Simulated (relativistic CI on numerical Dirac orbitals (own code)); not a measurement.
Slater and spin-orbit integrals, Ds11+

These numbers are calculated, not measured: Dirac-Coulomb-Breit CI, KLI orbitals optimised for each configuration, a model potential for QED, unscaled Slater integrals (own radial code, finite nucleus).

Slater integrals F^k, G^k are unscaled and averaged over j, outside the closed core [Xe] 4f14 5d10; ζ comes from projecting the Hamiltonian with its Breit term on Σ l·s of the shell.

- 5f13 6s2 6p6: ζ(5f) = 12244 cm⁻¹; <r>(5f) = 0.7298, <r^2>(5f) = 0.6148 (bohr units).
- 5f14 6s2 6p5: ζ(6p) = 234960 cm⁻¹; <r>(6p) = 1.124, <r^2>(6p) = 1.41 (bohr units).
- 5f13 6s2 6p5 6d: ζ(5f) = 12184, F^2(5f,6p) = 86834, G^2(5f,6p) = 43610, G^4(5f,6p) = 34959, ζ(6p) = 240480, F^2(5f,6d) = 60464, F^4(5f,6d) = 32271, G^1(5f,6d) = 20916, G^3(5f,6d) = 19846, G^5(5f,6d) = 16405, F^2(6p,6d) = 80997, G^1(6p,6d) = 90477, G^3(6p,6d) = 58573, ζ(6d) = 15590 cm⁻¹; <r>(5f) = 0.7279, <r^2>(5f) = 0.6114, <r>(6p) = 1.115, <r^2>(6p) = 1.387, <r>(6d) = 1.374, <r^2>(6d) = 2.099 (bohr units).

Averages of the first 10 configurations, taken without configuration mixing, which lowers the lowest level and can move excited configurations by several eV; other configurations of the list can lie among them:

| Configuration | Parity | States | Average energy above the lowest level (eV) |
| --- | --- | --- | --- |
| 5f13 6s2 6p6 | odd | 14 | 21.6 |
| 5f14 6s2 6p5 | odd | 6 | 14.7 |
| 5f13 6s2 6p5 6d | even | 840 | 88.8 |
| 5f14 6s 6p6 | even | 2 | 85.9 |
| 5f13 6s2 6p5 6f | odd | 1176 | 142.9 |
| 5f12 6s2 6p6 6d | even | 910 | 98.6 |
| 5f13 6s 6p6 6d | odd | 280 | 160.9 |
| 5f13 6s2 6p5 7s | even | 168 | 108.1 |
| 5f12 6s2 6p6 5g | even | 1638 | 171.6 |
| 5f12 6s2 6p6 7s | even | 182 | 119.1 |

Timing: the calculation behind this took 2.1 s (wall time) on one thread of Intel Xeon Platinum 8488C (Sapphire Rapids). The host was shared with other jobs.
